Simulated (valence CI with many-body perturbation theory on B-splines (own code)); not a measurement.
# Db XCI: electric-dipole lines

Computed by relativistic CI+MBPT: five valence electrons over a frozen Dirac-Fock core [Ne], radial functions for each j: 11 s, 11 p, 10 d, 8 f, 5 g, 2 h, with the one-electron correlation potential Σ1, the two-electron term Σ2, the three-electron term Σ3, Breit, model QED; selected CI, second order for the rest, scaled by the run's own slope (own B-spline code, finite nucleus).

The last digits are not significant, and no measured levels were compared; by estimate large intervals hold to a few tenths of a per cent, small ones and those within an open d or f shell to about a per cent. Among the levels kept, up to 3800 cm⁻¹ of a level comes from second order outside the variational space, and about a tenth of that is noise between levels of different J, which matters for small intervals.

Lines 51 to 100 of 572 in falling wavelength, among levels below 403.04 Ry, chosen from the strongest by gf and those to the six lowest levels. Wavelengths and rates use the calculated energies. Electric multipoles are in the length gauge, E1 and E2 with the static RPA response of the core. Weak lines are less certain than strong ones. Lines between different terms over intervals too small for the method are left out, as are lines whose strength nearly cancels. Where a level lies close to another of its J and parity, the split of strength between their lines is uncertain. The highest levels of a list are the least certain.

Levels are named by their leading jj configuration (3d3/2^4 stands for four electrons in 3d with j = 3/2), which in mixed levels can hold well under half, so a name can repeat and another be missing. Letters in brackets count levels of one name in rising energy.

```
λ vac (Å)                               Upper                               Lower   A (s⁻¹)  log gf  Branch %
    34.14          (3s^2 3p1/2^2 3d3/2) J=3/2          (3s^2 3p1/2^2 3p3/2) J=3/2  2.95e+10   -1.69     100.0
    34.13       (3p1/2^2 3p3/2^2 3d3/2) J=7/2      (3s 3p1/2 3p3/2^2 3d3/2) J=9/2  1.73e+11   -0.62       0.3
    33.95  (3s^2 3p1/2 3p3/2 3d3/2) J=1/2 [b]          (3s^2 3p1/2 3p3/2^2) J=3/2  1.49e+10   -2.29       0.5
    33.74  (3s^2 3p1/2 3p3/2 3d3/2) J=3/2 [b]          (3s^2 3p1/2 3p3/2^2) J=3/2  9.76e+08   -3.18       0.0
    31.32       (3p1/2^2 3p3/2^2 3d3/2) J=5/2  (3s 3p1/2 3p3/2^2 3d3/2) J=7/2 [a]  8.32e+10   -1.13       0.1
    30.24  (3s^2 3p1/2 3p3/2 3d3/2) J=1/2 [c]          (3s^2 3p1/2 3p3/2^2) J=1/2  9.76e+09   -2.57       0.0
    30.18  (3s^2 3p1/2 3p3/2 3d3/2) J=5/2 [b]          (3s^2 3p1/2 3p3/2^2) J=5/2  8.73e+09   -2.15       0.0
    29.67  (3s^2 3p1/2 3p3/2 3d3/2) J=3/2 [c]          (3s^2 3p1/2 3p3/2^2) J=1/2  3.82e+09   -2.70       0.0
    29.07  (3s^2 3p1/2 3p3/2 3d3/2) J=5/2 [b]          (3s^2 3p1/2 3p3/2^2) J=3/2  1.97e+09   -2.82       0.0
    27.97  (3s^2 3p1/2 3p3/2 3d3/2) J=3/2 [c]          (3s^2 3p1/2 3p3/2^2) J=5/2  1.91e+10   -2.05       0.0
    27.49  (3s^2 3p1/2 3p3/2 3d3/2) J=1/2 [c]          (3s^2 3p1/2 3p3/2^2) J=3/2  2.04e+10   -2.34       0.0
    27.01  (3s^2 3p1/2 3p3/2 3d3/2) J=3/2 [c]          (3s^2 3p1/2 3p3/2^2) J=3/2  2.35e+09   -2.99       0.0
    17.87          (3s 3p1/2^2 3d5/2^2) J=7/2  (3s^2 3p1/2 3d3/2 3d5/2) J=5/2 [c]  4.68e+11   -0.75      11.5
    16.69  (3s^2 3p1/2 3p3/2 3d5/2) J=3/2 [a]          (3s^2 3p1/2 3p3/2^2) J=1/2  1.19e+10   -2.70       0.7
    16.61  (3s^2 3p1/2 3p3/2 3d5/2) J=7/2 [a]          (3s^2 3p1/2 3p3/2^2) J=5/2  6.25e+09   -2.68      12.7
    16.58          (3s 3p1/2^2 3d5/2^2) J=9/2  (3s^2 3p1/2 3d3/2 3d5/2) J=7/2 [a]  2.07e+11   -1.07       5.3
    16.50  (3s 3p1/2^2 3d3/2 3d5/2) J=7/2 [b]  (3s 3p1/2^2 3p3/2 3d3/2) J=5/2 [b]  1.01e+12   -0.48      44.5
    16.29          (3s 3p1/2^2 3d5/2^2) J=5/2  (3s 3p1/2^2 3p3/2 3d5/2) J=3/2 [b]  5.87e+11   -0.85      13.5
    16.28          (3s^2 3p3/2^2 3d5/2) J=1/2                (3s^2 3p3/2^3) J=3/2  9.26e+11   -1.13      70.3
    16.25          (3s 3p1/2^2 3d5/2^2) J=9/2  (3s 3p1/2^2 3p3/2 3d5/2) J=7/2 [b]  3.92e+11   -0.81      10.0
    16.24          (3s^2 3p1/2 3d5/2^2) J=3/2      (3s^2 3p1/2 3p3/2 3d5/2) J=1/2  9.86e+11   -0.81      20.2
    16.14  (3s^2 3p1/2 3p3/2 3d5/2) J=3/2 [a]          (3s^2 3p1/2 3p3/2^2) J=5/2  1.50e+11   -1.63       8.7
    16.11          (3s 3p1/2^2 3d5/2^2) J=7/2  (3s^2 3p1/2 3d3/2 3d5/2) J=5/2 [b]  1.28e+12   -0.40      31.4
    16.10          (3s^2 3p1/2 3d5/2^2) J=9/2  (3s^2 3p1/2 3p3/2 3d5/2) J=7/2 [b]  2.84e+12    0.04      71.9
    16.10  (3s^2 3p3/2 3d3/2 3d5/2) J=3/2 [a]          (3s^2 3p3/2^2 3d3/2) J=1/2  5.74e+11   -1.05       0.5
    16.10          (3s^2 3p1/2 3d5/2^2) J=7/2  (3s^2 3p1/2 3p3/2 3d5/2) J=5/2 [b]  2.96e+12   -0.04      64.2
    16.09          (3s^2 3p1/2 3d5/2^2) J=5/2  (3s^2 3p1/2 3p3/2 3d5/2) J=3/2 [b]  1.13e+12   -0.58      25.0
    16.03  (3s^2 3p3/2 3d3/2 3d5/2) J=9/2 [a]          (3s^2 3p3/2^2 3d3/2) J=7/2  4.21e+11   -0.79       0.4
    16.03  (3s^2 3p1/2 3p3/2 3d5/2) J=5/2 [a]          (3s^2 3p1/2 3p3/2^2) J=5/2  9.35e+11   -0.67      63.2
    15.96  (3s^2 3p1/2 3d3/2 3d5/2) J=7/2 [a]      (3s^2 3p1/2 3p3/2 3d3/2) J=7/2  4.34e+11   -0.88       9.1
    15.94  (3s^2 3p3/2 3d3/2 3d5/2) J=3/2 [a]      (3s^2 3p3/2^2 3d3/2) J=3/2 [a]  5.59e+11   -1.07       0.4
    15.93  (3s 3p1/2^2 3p3/2 3d5/2) J=3/2 [a]  (3s^2 3p1/2 3p3/2 3d3/2) J=3/2 [a]  5.75e+11   -1.06       9.6
    15.92  (3s 3p1/2^2 3d3/2 3d5/2) J=7/2 [a]      (3s 3p1/2^2 3p3/2 3d3/2) J=7/2  2.18e+11   -1.18      10.6
    15.92  (3s^2 3p1/2 3d3/2 3d5/2) J=5/2 [c]  (3s^2 3p1/2 3p3/2 3d3/2) J=3/2 [c]  2.00e+12   -0.34       1.3
    15.90  (3s 3p1/2 3p3/2^2 3d5/2) J=3/2 [b]            (3s 3p1/2 3p3/2^3) J=5/2  1.03e+12   -0.81       4.2
    15.90  (3s^2 3p3/2 3d3/2 3d5/2) J=1/2 [a]          (3s^2 3p3/2^2 3d3/2) J=1/2  8.92e+11   -1.17       0.6
    15.87          (3s 3p1/2^2 3d5/2^2) J=3/2  (3s 3p1/2^2 3p3/2 3d5/2) J=3/2 [b]  5.53e+11   -1.08      12.2
    15.86  (3s 3p1/2^2 3d3/2 3d5/2) J=3/2 [b]  (3s 3p1/2^2 3p3/2 3d3/2) J=1/2 [b]  5.46e+11   -1.08      23.5
    15.86          (3s 3p1/2^2 3d5/2^2) J=9/2  (3s 3p1/2^2 3p3/2 3d5/2) J=7/2 [a]  2.06e+12   -0.11      52.6
    15.81  (3s^2 3p1/2 3p3/2 3d5/2) J=3/2 [a]          (3s^2 3p1/2 3p3/2^2) J=3/2  1.31e+12   -0.71      75.9
    15.81          (3s 3p1/2^2 3d5/2^2) J=7/2  (3s^2 3p1/2 3d3/2 3d5/2) J=5/2 [a]  8.12e+11   -0.61      19.9
    15.81          (3s 3p1/2^2 3d5/2^2) J=3/2      (3s 3p1/2^2 3p3/2 3d5/2) J=1/2  8.21e+11   -0.91      18.2
    15.80          (3s^2 3p1/2 3d5/2^2) J=5/2  (3s^2 3p1/2 3p3/2 3d5/2) J=7/2 [b]  5.81e+11   -0.88      12.8
    15.79  (3s^2 3p3/2 3d3/2 3d5/2) J=5/2 [a]          (3s^2 3p3/2^2 3d3/2) J=5/2  6.83e+11   -0.81       0.7
    15.78  (3s^2 3p3/2 3d3/2 3d5/2) J=5/2 [b]          (3s^2 3p3/2^2 3d3/2) J=5/2  4.03e+11   -1.04       0.3
    15.78  (3s^2 3p3/2 3d3/2 3d5/2) J=5/2 [c]      (3s^2 3p3/2^2 3d3/2) J=3/2 [b]  3.03e+11   -1.17       0.2
    15.78  (3s 3p1/2 3p3/2^2 3d5/2) J=3/2 [c]            (3s 3p1/2 3p3/2^3) J=1/2  6.13e+11   -1.04       2.9
    15.73  (3s 3p1/2^2 3d3/2 3d5/2) J=5/2 [b]  (3s 3p1/2^2 3p3/2 3d3/2) J=3/2 [b]  9.37e+11   -0.68      41.5
    15.71  (3s^2 3p3/2 3d3/2 3d5/2) J=3/2 [b]      (3s^2 3p3/2^2 3d3/2) J=3/2 [b]  1.49e+12   -0.66       1.5
    15.71  (3s 3p1/2 3p3/2^2 3d5/2) J=1/2 [c]        (3s 3p1/2 3p3/2^3) J=3/2 [b]  1.19e+12   -1.06       3.9
```

Problem. How does gf follow from A for the line at 30.18 Å?

Solution. gf = 1.4992 × (2J+1)_upper × A / σ², with σ = 3313385 cm⁻¹ and 2J+1 = 6: gf = 0.00716.

The run behind this took 2 min of wall time on one thread of Arm Neoverse V2. The host was shared, so the time is rough.
